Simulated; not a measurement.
Gas-phase electronic energies from the program, PBE0-D4/def2-TZVP geometries. CBS: MP2 limit from def2 TZ/QZ plus the TZ coupled-cluster correction, frozen cores. This one scheme is used for every species. Functionals use def2-TZVPP. B3LYP here is the variant with VWN-RPA as its local correlation; programs differ in this. def2 core potentials past Kr. For Br, Sn outer-core shells are correlated without core-valence functions, which leaves a few kJ/mol of doubt a bond. Scalar relativity is left out up to krypton. One conformer a species, not always the lowest.

Reaction (ligand exchange at the Sn–N bond): `[CH3][SnH]([NH2])[F]` + HBr → `[CH3][SnH]([F])[Br]` + NH₃

```tsv
level	ΔE (kJ/mol)	difference from CCSD(T)/CBS
PBE-D4	-112.2	-0.9
PBE0-D4	-115.4	-4.1
BHLYP-D4	-118.3	-7.0
PBE	-112.0	-0.7
revPBE	-113.7	-2.4
B3LYP	-112.8	-1.5
HF/def2-TZVPP	-121.4	-10.1
SCS-MP2/def2-QZVPP	-109.7	1.6
HF/CBS(def2)	-121.5	-10.2
MP2/CBS(def2)	-114.5	-3.2
CCSD(T)/CBS	-111.3	0
```

Problem. What do rigid-rotor, harmonic-oscillator terms from PBE0-D4/def2-TZVP frequencies (298.15 K, 1 bar) make of the CCSD(T)/CBS value? (Best estimate.)

Solution. The program gave: ΔZPE = +11.6 kJ/mol, ΔH = -100.1 kJ/mol, ΔS = -1 J/(mol·K), ΔG = -99.7 kJ/mol.

Largest T1 diagnostic among the species: 0.013.

From BLYP to BHLYP (50 % exact exchange), in def2-TZVPP and without D4, ΔE moves by −5.3 kJ/mol. In def2-TZVPP, CCSD(T) changes the Hartree–Fock value by +17.5 kJ/mol (the triples alone add +1.2 kJ/mol) and MP2 changes it by +14.3 kJ/mol.

CCSD(T)/CBS has its own doubt, a few kJ/mol and more with outer-core shells, so smaller differences from it don't rank the levels.

Wall-clock times of runs on species here (2 to 10 atoms): PBE0-D4/def2-TZVPP single point (4 runs), 0.46 to 3.2 s each on 2 to 4 threads; BHLYP-D4/def2-TZVPP single point (4 runs), 0.4 to 3.5 s each on 2 to 4 threads; MP2/def2-QZVPP single point (2 runs), 15 to 19 s each on 4 threads; CCSD(T)/def2-TZVPP single point (4 runs), 0.89 s to 3.6 min each on 2 to 4 threads. They ran on AMD EPYC 7R13 or Arm Neoverse V1 (where recorded). Some hosts were shared with other jobs. The program was a development build.
